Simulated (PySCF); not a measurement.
Input for PySCF:
```python
from pyscf import gto, scf, dft, solvent

mol = gto.M(
    atom='''
Cl    2.10612251    0.34304645    0.03192064
C     0.54917716   -0.36945412   -0.00152813
C    -0.54917716    0.36945412    0.00152813
Cl   -2.10612251   -0.34304645   -0.03192064
H     0.54621071   -1.44774732   -0.02471098
H    -0.54621071    1.44774732    0.02471098
''',
    basis='6-31g*',
    verbose=4,
)

mf = dft.RKS(mol)
mf.xc = 'pbe'
mf = mf.PCM()
mf.with_solvent.method = 'IEF-PCM'
mf.with_solvent.eps = 46.826
mf.with_solvent.lebedev_order = 41
mf.kernel()
```

Q: What does this run give for the nuclear repulsion energy, HOMO energy, HOMO-LUMO gap, number of basis functions, total energy?

A: 
```
Property                          Value
-------------------------  ------------
nuclear repulsion energy    176.7945 Eh
HOMO energy                    -5.93 eV
HOMO-LUMO gap                   4.86 eV
number of basis functions            68
total energy               -997.2663 Eh
```
